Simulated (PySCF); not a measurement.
C4H16Ga2N2, singlet, at a GFN2-xTB geometry (such geometries of metal compounds can be far from the true shape). Base run: DF-PBE0/6-31G in PySCF.

Here is a job for PySCF.
```python
from pyscf import gto, scf, dft

mol = gto.Mole()
mol.atom = '''
    Ga    1.486028   -0.028705    0.002777
    Ga   -1.486028    0.028705   -0.002524
    N     0.027352    1.416683    0.007222
    H     0.040769    2.036521   -0.802356
    H     0.037680    2.026794    0.824221
    C     2.296785   -0.045273    1.857295
    H     2.907179   -0.936295    2.029147
    H     1.508381   -0.030417    2.616204
    H     2.941128    0.821343    2.030009
    C     2.286083   -0.043247   -1.856313
    H     2.895255   -0.934106   -2.033101
    H     2.929206    0.823596   -2.032240
    H     1.492823   -0.027556   -2.610200
    N    -0.027376   -1.416689    0.005834
    H    -0.037889   -2.035789   -0.804351
    H    -0.040631   -2.027544    0.822234
    C    -2.303427    0.043586    1.849091
    H    -2.948384   -0.823187    2.018705
    H    -2.914435    0.934451    2.019566
    H    -1.517749    0.028037    2.610807
    C    -2.279415    0.044941   -1.864455
    H    -2.921901   -0.821740   -2.043475
    H    -1.483458    0.029935   -2.615508
    H    -2.887951    0.935962   -2.042614
'''
mol.basis = '6-31g'
mol.charge = 0
mol.spin = 0
mol.verbose = 4
mol.symmetry = True
mol.build()

mf = dft.RKS(mol)
mf.xc = 'pbe0'
mf = mf.density_fit(auxbasis='def2-universal-jkfit')
mf.kernel()
mf.analyze()
```

The base run was repeated with changes; each row names its change, and settings that it needs were set with it.

| change | ΔE vs base (eV) | point group used | SCF cycles |
|---|---|---|---|
| base | 0.00 | C2v | 9 |
| symmetry_subgroup = Cs | 0.00 | Cs | 9 |
| irrep_nelec = A1:44 A2:14 B1:40 B2:18 | 21.91 | C2v | 20 |
| irrep_nelec = A1:46 A2:14 B1:36 B2:20 | 14.00 | C2v | 15 |
| symmetry = off | 0.00 | C1 | 9 |
| symmetry_subgroup = C2 | 0.00 | C2 | 9 |
| irrep_nelec = A1:44 A2:14 B1:36 B2:22 | 13.53 | C2v | 11 |
| irrep_nelec = A1:42 A2:16 B1:38 B2:20 | 18.22 | C2v | 11 |
